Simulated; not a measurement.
A single point on `BC(=C)O[SiH2]F`.

```yaml
crystal:
  periodic: [false, false, false]
  atoms:
    - {symbol: B, position_ang: [-0.166214, -1.463516, 0.466126]}
    - {symbol: C, position_ang: [0.578382, -0.120557, 0.505739]}
    - {symbol: C, position_ang: [1.651058, 0.030256, 1.298308]}
    - {symbol: O, position_ang: [0.180989, 0.948375, -0.251251]}
    - {symbol: Si, position_ang: [-1.090285, 1.004022, -1.285935]}
    - {symbol: F, position_ang: [-1.061483, 2.480560, -1.871766]}
    - {symbol: H, position_ang: [-1.126373, -1.612462, -0.236565]}
    - {symbol: H, position_ang: [0.219586, -2.364854, 1.144266]}
    - {symbol: H, position_ang: [2.200421, 0.964628, 1.351277]}
    - {symbol: H, position_ang: [1.981384, -0.801800, 1.904128]}
    - {symbol: H, position_ang: [-0.915140, 0.061846, -2.412483]}
    - {symbol: H, position_ang: [-2.375323, 0.818302, -0.577643]}
basis:
  gaussian: {orbitals: def2-QZVPP}
correlation: {method: mp2}
```

```sh
$ dft run in.yaml --threads 4 --pin off --events-out ev --progress --plain --max-ram 10444MiB
```

It prints (some lines left out):

```
Functional definition: HF
3218 factors; integrals over basis functions are off by at most 8.8e-4 eV
mean field evaluation 1: about -15434.3939 eV, gradient 4.4e1 eV
mean field evaluation 2: about -15434.5652 eV, gradient 4.4e1 eV
mean field evaluation 4: about -15438.8992 eV, gradient 4.7e0 eV
mean field evaluation 8: about -15438.9708 eV, gradient 3.2e-1 eV
mean field -15438.97117563 eV, -567.3717257937 hartree, gradient 2.3e-6 eV, S^2 0.000000; 0 other end points of the search recorded, 0 dependent functions left out; unrestricted orbitals would lower it
mean field evaluation 16: about -15438.9134 eV, gradient 3.9e0 eV
10 core orbitals not correlated: weight in the atoms' cores, before any rotation towards them, 1.000 or more for the frozen orbitals, at most 0.000 for the correlated occupied ones
reference -15438.97117563 eV, -567.3717257937 hartree; 17, 17 occupied and 508, 508 virtual orbitals, 3218 factors
second order -29.88150042 eV of doubles, -0.00000000 eV of singles
Total energy: -15468.85267604 eV, -568.4698506796 hartree
```

Run time 26 s (4 threads of an Arm Neoverse V2 on a shared host); peak host memory 3.8 GiB.
